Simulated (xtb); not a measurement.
xtb input (GFN-FF):

```bash
xtb mol.xyz --gfnff --opt tight --chrg 0 --uhf 0
```
mol.xyz:
```
3

Al    -0.00000000    -0.00000000    -1.71036253
O      0.00000000     0.00000000     0.00000000
Al     0.00000000     0.00000000     1.71036253
```

Output:

```
           -------------------------------------------------
          |                Calculation Setup                |
           -------------------------------------------------

          ==================== Thresholds ====================
          CN  :   150.00000
          rep :   500.00000
          disp:  2500.00000
          HB1 :   250.00000
          HB2 :   450.00000

          Pauling EN used:
          Z : 8  EN :  3.44
          Z :13  EN :  1.61
          electric field strengths (au): 0.000

           -------------------------------------------------
          |           Force Field Initialization            |
           -------------------------------------------------

          distances ...
          ----------------------------------------
          generating topology and atomic info file ...
          pair mat ...
          computing topology distances matrix with Floyd-Warshall algo ...
          making topology EEQ charges ...
          #fragments for EEQ constrain: 1
          ----------------------------------------
          generating topology and atomic info file ...
          pair mat ...
          computing topology distances matrix with Floyd-Warshall algo ...
          making topology EEQ charges ...
          #fragments for EEQ constrain: 1
          rings ...
          # BATM   0
          # H in HB   0

  atom   neighbors  erfCN metchar sp-hybrid imet pi  qest     coordinates
    1  Al      1    1.05   0.21         0    1    0   0.174   -0.000000   -0.000000   -3.232117
    2  O       2    1.92   0.00         3    0    0  -0.348    0.000000    0.000000    0.000000
    3  Al      1    1.05   0.21         0    1    0   0.174    0.000000    0.000000    3.232117

          #atoms :   3
          #bonds :   2
          #angl  :   1
          #tors  :   0
          #nmol  :   1
          #optfrag :   1
           -------------------------------------------------
          |                   G F N - F F                   |
          |          A general generic force-field          |
          |                  Version 1.0.3                  |
           -------------------------------------------------
          Number of HB bonds (bound hydrogen)     0
          Number of HB bonds (unbound hydrogen)   0
          Number of XB bonds                      0

 E+G (total)                   0 d,  0 h,  0 min,  0.000 sec
 distance/D3 list               ...        0 min,  0.000 sec (  2.145%)
 non bonded repulsion           ...        0 min,  0.000 sec ( 18.618%)
[...]
     iter. time                 ...        0 min,  0.000 sec
 * total energy  :    -0.2666176 Eh     change       -0.5884291E-06 Eh
   gradient norm :     0.0000012 Eh/α   predicted    -0.3911453E-06 ( -33.53%)
   displ. norm   :     0.0000063 α      lambda        0.2752416E-08
   maximum displ.:     0.0000063 α      in ANC's #3, #4, #1, ...

   *** GEOMETRY OPTIMIZATION CONVERGED AFTER 5 ITERATIONS ***

------------------------------------------------------------------------
 total energy gain   :        -0.0016513 Eh       -1.0362 kcal/mol
 total RMSD          :         0.0745047 a0        0.0394 Å
 total power (kW/mol):        -0.8670783 (step)-6548.9305 (real)
------------------------------------------------------------------------

 ANCopt (total)                0 d,  0 h,  0 min,  0.001 sec
 optimizer setup                ...        0 min,  0.000 sec ( 10.491%)
 model hessian                  ...        0 min,  0.000 sec (  2.781%)
 ANC generation                 ...        0 min,  0.000 sec ( 11.136%)
 coordinate transformation      ...        0 min,  0.000 sec (  2.512%)
 single point calculation       ...        0 min,  0.000 sec ( 17.479%)
 optimization log               ...        0 min,  0.000 sec ( 16.460%)
 hessian update                 ...        0 min,  0.000 sec (  1.463%)
 rational function              ...        0 min,  0.000 sec ( 15.998%)

================
 final structure:
================
3
 xtb: 6.7.1
Al          -0.00000000000000        0.00000000000000       -1.75864957787013
O            0.00000000000000       -0.00000000000000        0.00000000007545
Al           0.00000000000000       -0.00000000000000        1.75864957779468

 Bond Distances (Angstroems)
 ---------------------------
Al1-O2=1.7586        O2-Al1=1.7586        O2-Al3=1.7586        Al3-O2=1.7586
 Al O  Rav=1.7586 sigma=0.0000  Rmin=1.7586  Rmax=1.7586     2

 selected bond angles (degree)
 --------------------
Al3-O2-Al1=180.00

 selected dihedral angles (degree)
 ---------------------------------

           -------------------------------------------------
          |                Final Singlepoint                |
           -------------------------------------------------
         :::::::::::::::::::::::::::::::::::::::::::::::::::::
         ::                     SUMMARY                     ::
         :::::::::::::::::::::::::::::::::::::::::::::::::::::
         :: total energy              -0.266617583723 Eh    ::
         :: gradient norm              0.000001205290 Eh/a0 ::
         ::.................................................::
         :: bond energy               -0.222459599448 Eh    ::
         :: angle energy               0.000000000000 Eh    ::
         :: torsion energy             0.000000000000 Eh    ::
         :: repulsion energy           0.010878496107 Eh    ::
         :: electrostat energy        -0.053568274092 Eh    ::
         :: dispersion energy         -0.001468206290 Eh    ::
         :: HB energy                  0.000000000000 Eh    ::
         :: XB energy                  0.000000000000 Eh    ::
         :: bonded atm energy          0.000000000000 Eh    ::
         :: external energy            0.000000000000 Eh    ::
         :: add. restraining           0.000000000000 Eh    ::
         :: total charge               0.000000000000 e     ::
         :::::::::::::::::::::::::::::::::::::::::::::::::::::

           -------------------------------------------------
          |                Property Printout                |
           -------------------------------------------------

molecular dipole:
                 x           y           z       tot (Debye)
 q only:        0.000       0.000       0.000       0.000
           -------------------------------------------------
          |                Geometry Summary                 |
           -------------------------------------------------

      molecular mass/u    :       69.9624820
   center of mass at/Å    :        0.0000000      -0.0000000      -0.0000000
  moments of inertia/u·Å² :        0.2321547E-33   0.1668996E+03   0.1668996E+03
rotational constants/cm⁻¹ :        0.7261379E+35   0.1010046E+00   0.1010046E+00

 * 2 selected distances

     #   Z          #   Z                                           value/Å
     1  13 Al       2   8 O                                       1.7586497 (max)
     2   8 O        3  13 Al                                      1.7586497 (min)

 * 1 distinct bonds (by element types)

   Z      Z             #   av. dist./Å        max./Å        min./Å
   8 O   13 Al          2     1.7586497     1.7586497     1.7586497

optimized geometry written to: xtbopt.xyz

           -------------------------------------------------
          | TOTAL ENERGY               -0.266617583723 Eh   |
          | GRADIENT NORM               0.000001205290 Eh/α |
           -------------------------------------------------
########################################################################
[WARNING] Runtime exception occurred
-1- gfnff_setup: Could not read topology file.
########################################################################

------------------------------------------------------------------------
------------------------------------------------------------------------
 total:
 SCF:
 ANC optimizer:
Note: The following floating-point exceptions are signalling: IEEE_UNDERFLOW_FLAG IEEE_DENORMAL
normal termination of xtb
```
